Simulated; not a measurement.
Reactions of `C#CCOC`.

Calculated with an electronic-structure code (gas phase, PBE0-D4/def2-TZVP geometries, no zero-point term in ΔE). CCSD(T)/CBS is the MP2 limit (def2-TZVPP, def2-QZVPP) plus CCSD(T) − MP2 in def2-TZVPP, frozen cores. This one scheme is used for every species. DFT in def2-TZVPP. B3LYP here is the variant with VWN-RPA as its local correlation; programs differ in this. For Ge outer-core shells are correlated without core-valence functions, which leaves a few kJ/mol of doubt a bond. Scalar relativity is left out up to krypton. One conformer a species, not always the lowest.

| reaction | B3LYP-D4 (kcal/mol) | CCSD(T)/CBS(def2) (kcal/mol) |
| --- | --- | --- |
| `C#CCOC` + `C[SiH2]SS` → `C#CSS[SiH2]C` + dimethyl ether | 0.4 | 2.0 |
| `C#CCOC` + `NC(F)S` → `CSC(N)F` + `C#CCO` | -12.1 | -13.4 |
| `C#CCOC` + `C#[C][GeH3]` → `C#[C][GeH2][C]#C` + dimethyl ether | -8.6 | -10.0 |
| `C#CCOC` + SiH₄ → `C#CC[SiH3]` + CH₃OH | -18.1 | -19.5 |
| `C#CCOC` + `CC(O)Cl` → `COC(C)Cl` + `C#CCO` | -2.2 | -2.2 |
| `C#CCOC` + propane → `CCCCOC` + acetylene | 2.3 | 0.2 |
| `C#CCOC` + CH₃OH → `COCOC` + acetylene | 1.6 | 1.5 |

Largest T1 diagnostic: 0.013, for `C#C`.

Wall-clock times of runs on species here: PBE0-D4/def2-TZVP vibrational analysis (15 runs), 6 s to 3.6 min each. They ran on 2 to 4 threads of various AMD EPYC and Arm Neoverse processors (where recorded). Some shared hosts; development build.
